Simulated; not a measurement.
Results of a calculation; reference values are marked as such.
Task: All-electron atom: the einsteinium ion Es53+ in [Kr] 4d10. Level of theory: scalar-relativistic Kohn-Sham, PBE, spin-polarised, spherical densities, finite nucleus; Fermi nuclear charge, rms radius 5.85 fm (estimated from 0.836 A^(1/3) + 0.57 fm) (a radial shooting solver on a logarithmic mesh with Libxc functionals). Some entries of the table are withheld. Estimate them.

| orbital | occ. | eigenvalue (eV) | <r> (bohr) |
|---|---|---|---|
| 1s | 2 | -141666.8 | 0.01220 |
| 2s | 2 | -29427.85 | 0.05115 |
| 2p | 6 | -24282.50 | (1) |
| 3s | 2 | -9551.725 | 0.1314 |
| 3p | 6 | (2) | 0.1369 |
| 3d | 10 | -7065.803 | (3) |
| 4s | 2 | -4218.738 | 0.2683 |
| 4p | 6 | -3716.720 | 0.2858 |
| 4d | 10 | (4) | 0.2860 |

Result: 
(1) 2p <r> (bohr): 0.04873
(2) 3p eigenvalue (eV): -8138.399
(3) 3d <r> (bohr): 0.1248
(4) 4d eigenvalue (eV): -3293.714

Run time: the calculation behind this took 0.2 s of wall time on one thread (processor not recorded).
